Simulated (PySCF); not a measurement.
B(H)(Cl)2(HNMe2) (C₂H₈BCl₂N), SMILES CNC.ClBCl (of its parts, which are bonded in the computed structure), neutral, multiplicity 1.

Geometry: PBE0-D3(BJ)/def2-SVP. The structure was generated by enumeration; whether it is a known compound was not checked.

Level of theory: TDDFT-PBE/def2-SVPD (PySCF 2.14.0).

Vertical excitations. Gas-phase values at a fixed geometry.

| state | energy (eV) | λ (nm) | f | main pairs |
|---|---|---|---|---|
| S1 | 5.66 | 219 | 0.005 | HOMO→LUMO 100 % |
| S2 | 5.83 | 213 | 0.008 | HOMO−1→LUMO 100 % |
| S3 | 6.19 | 200 | 0.002 | HOMO−2→LUMO 99 % |
| S4 | 6.49 | 191 | 0.025 | HOMO−3→LUMO 98 % |
| S5 | 6.60 | 188 | 0.013 | HOMO→LUMO+1 99 % |
| S6 | 6.81 | 182 | 0.010 | HOMO−1→LUMO+1 93 % |
| S7 | 6.84 | 181 | 0.023 | HOMO→LUMO+2 95 % |
| S8 | 7.03 | 176 | 0.009 | HOMO−1→LUMO+2 89 % |
| S9 | 7.06 | 176 | 0.004 | HOMO→LUMO+3 91 % |
| S10 | 7.12 | 174 | 0.006 | HOMO−2→LUMO+1 99 % |
| T1 | 5.60 | 221 | 0 | HOMO→LUMO 100 % |
| T2 | 5.79 | 214 | 0 | HOMO−1→LUMO 100 % |
| T3 | 6.13 | 202 | 0 | HOMO−2→LUMO 100 % |
| T4 | 6.40 | 194 | 0 | HOMO−3→LUMO 99 % |
Triplets are in the Tamm–Dancoff approximation, which puts them higher than full response would, so one can lie above its singlet here.
